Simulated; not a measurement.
The numbers below are computed, except where a source is named.
Task: Isoelectronic series with 36 electrons, all held in the configuration [Kr], which need not be the ground one along the series. Level of theory: Dirac Kohn-Sham, PBE, spin-unpolarised, spherical densities, finite nucleus; Fermi nuclear charge, rms radius of each element as measured or else 0.836 A^(1/3) + 0.57 fm (a radial shooting solver on a logarithmic mesh with Libxc functionals). Total energies (hartree) and orbital eigenvalues (eV):

| ion | E (hartree) | 4p3/2 | 4p1/2 | 4s1/2 | 3d5/2 |
|---|---|---|---|---|---|
| Kr | -2790.45584 | -9.0413 | -9.6775 | -23.0402 | -80.8365 |
| Nb5+ | -3815.18980 | -93.2229 | -95.5980 | -119.0895 | -259.2018 |
| Pd10+ | -5018.03249 | -226.9303 | -232.5878 | -266.3288 | -521.4683 |
| Ba20+ | -7974.7324 | -630.1399 | -649.8291 | -704.7915 | -1279.416 |
| Pm25+ | -9740.0905 | -898.4936 | -930.8006 | -996.9001 | -1772.690 |
| Dy30+ | -11706.4859 | -1211.384 | -1261.655 | -1339.333 | -2341.550 |
| Lu35+ | -13883.1201 | -1569.090 | -1644.223 | -1733.998 | -2985.798 |
| Os40+ | -16281.0342 | -1972.003 | -2080.816 | -2183.287 | -3705.335 |
| Tl45+ | -18913.4281 | -2420.611 | -2574.292 | -2690.124 | -4500.115 |
| Rn50+ | -21796.0526 | -2915.479 | -3128.172 | -3258.049 | -5370.127 |
| Pa55+ | -24949.4618 | -3457.232 | -3746.837 | -3891.563 | -6315.347 |
| Cm60+ | -28397.3065 | -4046.572 | -4435.762 | -4595.973 | -7335.773 |
| Md65+ | -32170.9997 | -4684.248 | -5201.936 | -5378.102 | -8431.349 |
| Sg70+ | -36309.8687 | -5371.061 | -6054.416 | -6246.399 | -9601.979 |
| Rg75+ | -40864.8853 | -6107.854 | -7005.221 | -7211.518 | -10847.49 |
| Lv80+ | -45904.5561 | -6895.495 | -8070.738 | -8287.184 | -12167.61 |

Estimate the row of Sb15+.

Result: E (hartree) -6402.82805; 4p3/2 -406.2174; 4p1/2 -417.3675; 4s1/2 -461.5686; 3d5/2 -862.0968.

Time and hardware: 17 timed runs behind this took 0.08 to 0.09 s of wall time each (median 0.09 s), on one thread (processor not recorded).
